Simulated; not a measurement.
Reactions of C3H4ClFSi (`C#CC[SiH](F)Cl`).

Calculated with an electronic-structure code (gas phase, PBE0-D4/def2-TZVP geometries, no zero-point term in ΔE). CCSD(T)/CBS adds triple-zeta CCSD(T) − MP2 to the extrapolated MP2 energy (def2 sets, frozen cores). This one scheme is used for every species. Elements past krypton have def2 core potentials. For Se, Te outer-core shells are correlated without core-valence functions, which leaves a few kJ/mol of doubt a bond. Scalar relativity is left out up to krypton. Each species was taken in one conformer, which may not be the lowest. Close contacts that the SMILES don't draw, and that count in the energies: S···B 2.11 Å in `BCS[SiH](F)Cl`.

```json
{"reaction": "`C#CC[SiH](F)Cl` + `CCCCCC` → `C#CCCCCCCC` + `F[SiH2]Cl`", "CCSD(T)/CBS(def2) (kcal/mol)": "10.5"}
{"reaction": "`C#CC[SiH](F)Cl` + `C[SeH]` → `C[Se][SiH](F)Cl` + `C#CC`", "CCSD(T)/CBS(def2) (kcal/mol)": "-14.4"}
{"reaction": "`C#CC[SiH](F)Cl` + CH₃SH → `C#CSC` + `C[SiH](F)Cl`", "CCSD(T)/CBS(def2) (kcal/mol)": "-0.1"}
{"reaction": "`C#CC[SiH](F)Cl` + `C=CC[TeH]` → `C=CC[SiH](F)Cl` + `C#CC[TeH]`", "CCSD(T)/CBS(def2) (kcal/mol)": "?"}
{"reaction": "`C#CC[SiH](F)Cl` + `N=C=O` → `O=C=N[SiH](F)Cl` + `C#CC`", "CCSD(T)/CBS(def2) (kcal/mol)": "-23.3"}
{"reaction": "`C#CC[SiH](F)Cl` + `C=CC(=O)O` → `C#CCOC(=O)C=C` + `F[SiH2]Cl`", "CCSD(T)/CBS(def2) (kcal/mol)": "23.6"}
{"reaction": "`C#CC[SiH](F)Cl` + `FB[SeH]` → `C#C[Se]BF` + `C[SiH](F)Cl`", "CCSD(T)/CBS(def2) (kcal/mol)": "?"}
{"reaction": "`C#CC[SiH](F)Cl` + `BCS` → `BCS[SiH](F)Cl` + `C#CC`", "CCSD(T)/CBS(def2) (kcal/mol)": "-21.0"}
```

(1) Fill in the missing values. (Best estimate.)

Largest T1 diagnostic: 0.018, for `N=C=O`.

## Answers

(1) Computed: `C#CC[SiH](F)Cl` + `C=CC[TeH]` → `C=CC[SiH](F)Cl` + `C#CC[TeH]`: +0.8 kcal/mol; `C#CC[SiH](F)Cl` + `FB[SeH]` → `C#C[Se]BF` + `C[SiH](F)Cl`: +3.5 kcal/mol.

Wall times of runs on species here (4 to 25 atoms): PBE0-D4/def2-TZVP relaxation (21 runs), 2.7 to 99 s each on 2 to 4 threads, plus one NVIDIA H100 GPU for 4 of the runs; PBE0-D4/def2-TZVP vibrational analysis (16 runs), 7.5 s to 5.1 min each on 2 to 4 threads. They ran on various AMD EPYC, Arm Neoverse and Intel Xeon processors (where recorded). Some hosts and some GPUs were shared, and the program was a development build.
